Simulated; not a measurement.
`[F][Zn][CH2][SiH3]` + H₂ → `[F][ZnH]` + `C[SiH3]`  (hydrogenolysis of a Zn–C bond)

Calculated with an electronic-structure code (gas phase, PBE0-D4/def2-TZVP geometries, no zero-point term in ΔE). CCSD(T)/CBS adds triple-zeta CCSD(T) − MP2 to the extrapolated MP2 energy (def2 sets, frozen cores). This one scheme is used for every species. Functionals use def2-TZVPP. B3LYP here is the variant with VWN-RPA as its local correlation; programs differ in this. Scalar relativity is left out up to krypton. Each species was taken in one conformer, which may not be the lowest.

Question: Is it downhill or uphill in electronic energy at CCSD(T)/CBS, and by how much? (Best estimate.)

Answer: The calculation gave: Downhill: ΔE = -0.22 eV.

Question: What do these levels give: PBE-D4, r2SCAN-D4, B3LYP-D4, ωB97X-V, ωB97M-V, PBE, r2SCAN, B3LYP, HF/def2-TZVPP, MP2/def2-TZVPP, CCSD/def2-TZVPP, MP2/CBS(def2)? (Best estimate.)

Answer: The calculation gave: PBE-D4 -0.26, r2SCAN-D4 -0.28, B3LYP-D4 -0.32, ωB97X-V -0.33, ωB97M-V -0.32, PBE -0.30, r2SCAN -0.29, B3LYP -0.39, HF/def2-TZVPP -0.58, MP2/def2-TZVPP -0.17, CCSD/def2-TZVPP -0.33, MP2/CBS(def2) -0.12 eV.

Largest T1 diagnostic among the species: 0.018.

In def2-TZVPP, CCSD(T) changes the Hartree–Fock value by +0.30 eV (the triples alone add +0.06 eV) and MP2 by +0.40 eV. The D4 term adds +0.07 eV with B3LYP and +0.04 eV with PBE0; it sums over pairs of atoms, weighted by their polarisabilities, and B3LYP, whose exchange is more repulsive, gets the larger term. From PBE to PBE0 (25 % exact exchange), in def2-TZVPP and without D4, ΔE moves by −0.04 eV.

Wall times of runs on species here (2 to 9 atoms): PBE0-D4/def2-TZVPP single point (4 runs), 0.05 to 2.5 s each; r2SCAN-D4/def2-TZVPP single point (4 runs), 0.2 to 3.8 s each; B97M-V/def2-TZVPP single point (3 runs), 0.15 to 2.5 s each; PBE0-D4/def2-TZVP vibrational analysis (3 runs), 0.15 to 18 s each. They ran on 2 to 4 threads of AMD EPYC 7R13 or Arm Neoverse V2 (where recorded). Some hosts were shared, so the times are rough. The program was a development build.
